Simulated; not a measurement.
Consider the ligand exchange at a B–N bond: `BN1[SiH2][SiH]1Cl` + `C=C(O)[SiH3]` → `BOC(=C)[SiH3]` + `Cl[SiH]1N[SiH2]1`.

Program: an electronic-structure code. Geometries: PBE0-D4/def2-TZVP. ΔE: electronic, gas phase. CCSD(T)/CBS is the MP2 limit (def2-TZVPP, def2-QZVPP) plus CCSD(T) − MP2 in def2-TZVPP, frozen cores. Each species was taken in one conformer, which may not be the lowest.

```json
{"species": "`BN1[SiH2][SiH]1Cl`", "HF/def2-TZVPP energy (Eh)": "-1119.55224"}
{"species": "`C=C(O)[SiH3]`", "HF/def2-TZVPP energy (Eh)": "-443.06377"}
{"species": "`BOC(=C)[SiH3]`", "HF/def2-TZVPP energy (Eh)": "-468.37139"}
{"species": "`Cl[SiH]1N[SiH2]1`", "HF/def2-TZVPP energy (Eh)": "-1094.25427"}
```

(1) Work out ΔE.

Largest T1 diagnostic among the species: 0.014.

## Answers

(1) ΔE = (-468.37139) + (-1094.25427) − (-1119.55224) − (-443.06377) = -0.00965 Eh = -6.1 kcal/mol. CCSD(T)/CBS gives -6.5 kcal/mol.

Wall times of runs on species here: PBE0-D4/def2-TZVP vibrational analysis (3 runs), 1.8 to 2.4 min each. They ran on 2 to 4 threads of Arm Neoverse V1 or Arm Neoverse V2. Shared hosts; development build.
